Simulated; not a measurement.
Results of a calculation; reference values are marked as such.
Species: the fermium ion Fm+. Configuration: [Rn] 5f12 7s1 (the NIST ground configuration).

Level of theory: Dirac Kohn-Sham, Wu-Cohen GGA, spin-unpolarised, spherical densities, point nucleus; open shells fill j = l - 1/2 first (a radial shooting solver on a logarithmic mesh with Libxc functionals).

Energy parts (hartree):
total: -34920.9739
kinetic: 45292.6047
electron-nucleus: -92493.7913
Hartree: 12839.6523
exchange-correlation: -559.4397

Orbitals (lengths in bohr, moments of r in powers of bohr; r(max) is where P^2 peaks):
| orbital | occ. | eigenvalue (hartree) | r(max) | small-component weight |
|---|---|---|---|---|
| 1s1/2 | 2 | -5239.093 | 0.006887 | 1.56e-01 |
| 2s1/2 | 2 | -1010.958 | 0.04243 | 3.74e-02 |
| 2p1/2 | 2 | -976.8335 | 0.02950 | 3.75e-02 |
| 2p3/2 | 4 | -761.6032 | 0.03955 | 3.05e-02 |
| 3s1/2 | 2 | -261.8633 | 0.1205 | 1.30e-02 |
| 3p1/2 | 2 | -246.4579 | 0.1110 | 1.29e-02 |
| 3p3/2 | 4 | -195.7793 | 0.1307 | 1.08e-02 |
| 3d3/2 | 4 | -172.4281 | 0.09983 | 1.07e-02 |
| 3d5/2 | 6 | -162.7116 | 0.1049 | 1.03e-02 |
| 4s1/2 | 2 | -69.95071 | 0.2672 | 4.86e-03 |
| 4p1/2 | 2 | -62.86465 | 0.2626 | 4.75e-03 |
| 4p3/2 | 4 | -49.10597 | 0.2999 | 3.95e-03 |
| 4d3/2 | 4 | -38.16947 | 0.2864 | 3.74e-03 |
| 4d5/2 | 6 | -35.73259 | 0.2967 | 3.55e-03 |
| 4f5/2 | 6 | -21.31904 | 0.2476 | 3.21e-03 |
| 4f7/2 | 8 | -20.64229 | 0.2520 | 3.13e-03 |
| 5s1/2 | 2 | -16.22410 | 0.5435 | 1.69e-03 |
| 5p1/2 | 2 | -13.31198 | 0.5549 | 1.58e-03 |
| 5p3/2 | 4 | -9.74570 | 0.6292 | 1.28e-03 |
| 5d3/2 | 4 | -5.54909 | 0.6659 | 1.06e-03 |
| 5d5/2 | 6 | -5.02343 | 0.6892 | 9.91e-04 |
| 5f5/2 | 6 | -0.46486 | 0.8183 | 5.20e-04 |
| 5f7/2 | 6 | -0.39301 | 0.8362 | 4.89e-04 |
| 6s1/2 | 2 | -2.44544 | 1.141 | 4.05e-04 |
| 6p1/2 | 2 | -1.58750 | 1.238 | 3.20e-04 |
| 6p3/2 | 4 | -1.04928 | 1.462 | 2.17e-04 |
| 7s1/2 | 1 | -0.34984 | 2.998 | 4.86e-05 |

The highest occupied level is 7s1/2 at -9.520 eV. The density falls to 0.001 e/bohr^3 at r = 4.34 bohr. Summed over all electrons, <r^2> = 67.04 bohr^2, which gives a Langevin (diamagnetic) susceptibility term of -53.1 x 10^-6 cm^3/mol.

The run behind this took 0.29 s of wall time on one thread (processor not recorded).
